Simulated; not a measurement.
Species: adamantane-like cage (HGe)3(n-butylGe)O6 (charge 0, multiplicity 1).

Method: PBE0-D3(BJ)/def2-SVP. No frequencies were computed at this level.

Input:
```yaml
crystal:
  periodic: [false, false, false]
  atoms:
    - { symbol: Ge, position_ang: [0.015472, -0.682412, -0.54109] }
    - { symbol: Ge, position_ang: [-0.096503, -2.649939, -2.816425] }
    - { symbol: Ge, position_ang: [-2.177461, -0.544027, -2.600379] }
    - { symbol: Ge, position_ang: [-2.133075, -2.78862, -0.660971] }
    - { symbol: O, position_ang: [0.886421, -1.693921, -1.733069] }
    - { symbol: O, position_ang: [-1.103036, 0.313577, -1.526719] }
    - { symbol: O, position_ang: [-1.06088, -1.82535, 0.322277] }
    - { symbol: O, position_ang: [-3.096482, -1.661446, -1.603458] }
    - { symbol: O, position_ang: [-1.122647, -3.656795, -1.806709] }
    - { symbol: O, position_ang: [-1.164673, -1.529477, -3.645766] }
    - { symbol: H, position_ang: [0.712761, -3.453137, -3.76315] }
    - { symbol: H, position_ang: [-3.058393, 0.360051, -3.377171] }
    - { symbol: H, position_ang: [-2.977683, -3.706812, 0.139153] }
    - { symbol: C, position_ang: [1.153137, 0.387769, 0.670268] }
    - { symbol: C, position_ang: [0.309423, 1.181914, 1.66008] }
    - { symbol: C, position_ang: [1.170051, 1.966229, 2.652032] }
    - { symbol: C, position_ang: [1.968921, 3.087342, 1.997319] }
    - { symbol: H, position_ang: [1.818677, -0.302004, 1.188588] }
    - { symbol: H, position_ang: [1.755872, 1.04274, 0.044002] }
    - { symbol: H, position_ang: [-0.335766, 1.870786, 1.110584] }
    - { symbol: H, position_ang: [-0.331946, 0.489657, 2.210234] }
    - { symbol: H, position_ang: [0.509962, 2.398284, 3.406636] }
    - { symbol: H, position_ang: [1.851197, 1.280894, 3.160135] }
    - { symbol: H, position_ang: [2.475262, 3.678063, 2.756755] }
    - { symbol: H, position_ang: [2.721764, 2.691747, 1.321303] }
    - { symbol: H, position_ang: [1.309926, 3.744587, 1.435341] }
basis:
  gaussian: { orbitals: def2-svp }
hamiltonian:
  xc: pbe0
  dispersion: d3bj
relax:
  max_steps: 150
```

Output:

```
Functional definition: PBE0
3505 factors; integrals over basis functions are off by at most 2.2e-4 eV
mean field evaluation 1: about -242592.5399 eV, gradient 1.2e2 eV
mean field evaluation 2: about -242562.1886 eV, gradient 1.8e2 eV
mean field evaluation 4: about -242619.6992 eV, gradient 5.7e0 eV
mean field evaluation 8: about -242619.8443 eV, gradient 1.4e-1 eV
mean field evaluation 16: about -242619.8443 eV, gradient 5.7e-5 eV
mean field -242619.84433668 eV, -8916.1148257359 hartree, gradient 5.7e-5 eV, S^2 0.000000; 0 other end points of the search recorded, 0 dependent functions left out
reference -242619.84438307 eV, -8916.1148274407 hartree; 106, 106 occupied and 222, 222 virtual orbitals, 3505 factors
relax step   1: F+E_penalty+E_count = -242620.67443988 eV  Δ(F+E_penalty+E_count) = +0.000e0 eV  max|allowed force component| = 1.049e0 eV/Å  Δτ_max = 0.0000 Å  (29 SCF iters, accepted)
these checks for a lower state are left out or cut short: starts, cluster_reference, orbital_swaps, neighbouring_geometries, increment
3505 factors; integrals over basis functions are off by at most 2.4e-4 eV
mean field -242620.04674976 eV, -8916.1222642796 hartree, gradient 2.5e-5 eV, S^2 0.000000; 0 other end points of the search recorded, 0 dependent functions left out
reference -242620.04679632 eV, -8916.1222659903 hartree; 106, 106 occupied and 222, 222 virtual orbitals, 3505 factors
relax step   2: F+E_penalty+E_count = -242620.87301422 eV  Δ(F+E_penalty+E_count) = -1.986e-1 eV  max|allowed force component| = 3.607e-1 eV/Å  Δτ_max = 0.0630 Å  (31 SCF iters, accepted)
these checks for a lower state are left out or cut short: starts, cluster_reference, orbital_swaps, neighbouring_geometries, increment
3505 factors; integrals over basis functions are off by at most 2.4e-4 eV
mean field -242620.06708354 eV, -8916.1230115322 hartree, gradient 2.2e-5 eV, S^2 0.000000; 0 other end points of the search recorded, 0 dependent functions left out
reference -242620.06713003 eV, -8916.1230132405 hartree; 106, 106 occupied and 222, 222 virtual orbitals, 3505 factors
relax step   3: F+E_penalty+E_count = -242620.89367654 eV  Δ(F+E_penalty+E_count) = -2.066e-2 eV  max|allowed force component| = 6.058e-2 eV/Å  Δτ_max = 0.0233 Å  (32 SCF iters, accepted)
these checks for a lower state are left out or cut short: starts, cluster_reference, orbital_swaps, neighbouring_geometries, increment
3505 factors; integrals over basis functions are off by at most 2.4e-4 eV
mean field evaluation 32: about -242619.9985 eV, gradient 6.7e-1 eV
mean field -242620.06807428 eV, -8916.1230479411 hartree, gradient 8.4e-6 eV, S^2 0.000000; 0 other end points of the search recorded, 0 dependent functions left out
reference -242620.06812075 eV, -8916.1230496487 hartree; 106, 106 occupied and 222, 222 virtual orbitals, 3505 factors
relax step   4: F+E_penalty+E_count = -242620.89437024 eV  Δ(F+E_penalty+E_count) = -6.937e-4 eV  max|allowed force component| = 1.500e-2 eV/Å  Δτ_max = 0.0076 Å  (26 SCF iters, accepted)
these checks for a lower state are left out or cut short: starts, cluster_reference, orbital_swaps, neighbouring_geometries, increment
3505 factors; integrals over basis functions are off by at most 2.4e-4 eV
mean field -242620.06804020 eV, -8916.1230466888 hartree, gradient 1.0e-5 eV, S^2 0.000000; 0 other end points of the search recorded, 0 dependent functions left out
reference -242620.06808668 eV, -8916.1230483966 hartree; 106, 106 occupied and 222, 222 virtual orbitals, 3505 factors
relax step   5: F+E_penalty+E_count = -242620.89444001 eV  Δ(F+E_penalty+E_count) = -6.977e-5 eV  max|allowed force component| = 4.448e-3 eV/Å  Δτ_max = 0.0086 Å  (25 SCF iters, accepted)
3505 factors; integrals over basis functions are off by at most 2.4e-4 eV
mean field -242620.06804020 eV, -8916.1230466888 hartree, gradient 1.0e-5 eV, S^2 0.000000; 1 other end points of the search recorded, 0 dependent functions left out
reference -242620.06808668 eV, -8916.1230483966 hartree; 106, 106 occupied and 222, 222 virtual orbitals, 3505 factors
Total energy: -242620.89448649 eV, -8916.1534180295 hartree
Atom 0 at     0.031742    -0.667455    -0.531984 Å, force     0.002296     0.004448     0.001265 eV/Å
Atom 1 at    -0.067513    -2.656708    -2.825568 Å, force    -0.000566     0.000408     0.000813 eV/Å
Atom 2 at    -2.188973    -0.509798    -2.604342 Å, force     0.000349    -0.000556    -0.000134 eV/Å
Atom 3 at    -2.139153    -2.795763    -0.623611 Å, force     0.000719     0.000706    -0.000581 eV/Å
Atom 4 at     0.911401    -1.673494    -1.715763 Å, force    -0.000383    -0.001622    -0.000917 eV/Å
Atom 5 at    -1.079471     0.337546    -1.508073 Å, force    -0.000200     0.000525     0.000061 eV/Å
Atom 6 at    -1.032839    -1.803751     0.347570 Å, force    -0.000257    -0.001447    -0.000702 eV/Å
Atom 7 at    -3.102584    -1.649594    -1.586678 Å, force    -0.000070    -0.000677    -0.000206 eV/Å
Atom 8 at    -1.112789    -3.661454    -1.792946 Å, force    -0.000351     0.000182    -0.000307 eV/Å
Atom 9 at    -1.159805    -1.518528    -3.650065 Å, force    -0.000421    -0.000518     0.000104 eV/Å
Atom 10 at     0.768634    -3.475894    -3.791866 Å, force     0.000311    -0.000006    -0.000185 eV/Å
Atom 11 at    -3.087509     0.427032    -3.391342 Å, force    -0.000474     0.000027     0.000084 eV/Å
Atom 12 at    -2.997205    -3.730073     0.210171 Å, force     0.000099     0.000103     0.000626 eV/Å
Atom 13 at     1.137418     0.370770     0.638564 Å, force    -0.001144     0.000848     0.000406 eV/Å
Atom 14 at     0.306309     1.159192     1.650034 Å, force     0.000487    -0.002624     0.002407 eV/Å
Atom 15 at     1.144104     1.969478     2.636314 Å, force     0.000167    -0.000605     0.001744 eV/Å
Atom 16 at     1.971101     3.076126     1.999997 Å, force    -0.000003    -0.001828     0.000121 eV/Å
Atom 17 at     1.827498    -0.328233     1.138748 Å, force     0.001201    -0.001343     0.000408 eV/Å
Atom 18 at     1.746906     1.027086    -0.001943 Å, force     0.000942     0.000811    -0.001214 eV/Å
Atom 19 at    -0.379920     1.835034     1.110574 Å, force    -0.001280     0.000837    -0.001572 eV/Å
Atom 20 at    -0.336146     0.460464     2.210622 Å, force    -0.001221     0.000386    -0.000581 eV/Å
Atom 21 at     0.464664     2.408304     3.386128 Å, force    -0.000382     0.000402     0.000220 eV/Å
Atom 22 at     1.805701     1.284190     3.195674 Å, force    -0.000545     0.000782    -0.000082 eV/Å
Atom 23 at     2.509561     3.659649     2.761730 Å, force     0.000762     0.000420     0.000583 eV/Å
Atom 24 at     2.726116     2.680497     1.302686 Å, force     0.000100    -0.000433    -0.001203 eV/Å
Atom 25 at     1.333052     3.775078     1.435166 Å, force    -0.000137     0.000773    -0.001157 eV/Å
Dipole moment:     0.159256     0.198870     0.225793 e Å
```

Cost: around 12 core-minutes (rough).
